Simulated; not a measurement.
All-electron atom: Cn in [Rn] 5f14 6d10 7s2 (a chosen configuration; the ground configuration is not known). All-electron calculation, Dirac Kohn-Sham, PBEsol, spin-unpolarised, spherical densities, point nucleus. Program: a radial shooting solver on a logarithmic mesh with Libxc functionals.

Unscreened Slater integrals over Kohn-Sham orbitals (eV). Large and small components are both included. Empty in this configuration: 7p1/2.

integral,value
"F0(6d5/2,6d5/2)",13.539
"F2(6d5/2,6d5/2)",7.0390
"F4(6d5/2,6d5/2)",4.6607
"F0(6d5/2,7s1/2)",11.277
"G2(6d5/2,7s1/2)",4.2623
"F0(6d5/2,6d3/2)",14.127
"F2(6d5/2,6d3/2)",7.3441
"G2(6d5/2,6d3/2)",7.2967
"G4(6d5/2,6d3/2)",4.8497
"F0(6d5/2,6p3/2)",15.781
"F2(6d5/2,6p3/2)",7.6458
"G1(6d5/2,6p3/2)",8.7090
"G3(6d5/2,6p3/2)",5.4493
"F0(6d5/2,7p1/2)",9.1145
"G3(6d5/2,7p1/2)",2.0203
"F0(7s1/2,7s1/2)",10.084
"F0(7s1/2,6d3/2)",11.573
"G2(7s1/2,6d3/2)",3.7750
"F0(7s1/2,6p3/2)",12.293
"G1(7s1/2,6p3/2)",1.7938
"F0(7s1/2,7p1/2)",8.5022
"G1(7s1/2,7p1/2)",5.2910
"F0(6d3/2,6d3/2)",14.801
"F2(6d3/2,6d3/2)",7.7694
"F0(6d3/2,6p3/2)",16.755
"F2(6d3/2,6p3/2)",8.4805
"G1(6d3/2,6p3/2)",10.196
"G3(6d3/2,6p3/2)",6.3748
"F0(6d3/2,7p1/2)",9.2654
"G1(6d3/2,7p1/2)",2.4503
"F0(6p3/2,6p3/2)",19.857
"F2(6p3/2,6p3/2)",10.862
"F0(6p3/2,7p1/2)",9.6106
"G2(6p3/2,7p1/2)",0.64420
"F0(7p1/2,7p1/2)",7.4967

Timing: the calculation behind this took 0.25 s on one thread of Arm Neoverse V2. The host was shared with other jobs, which can slow a run.
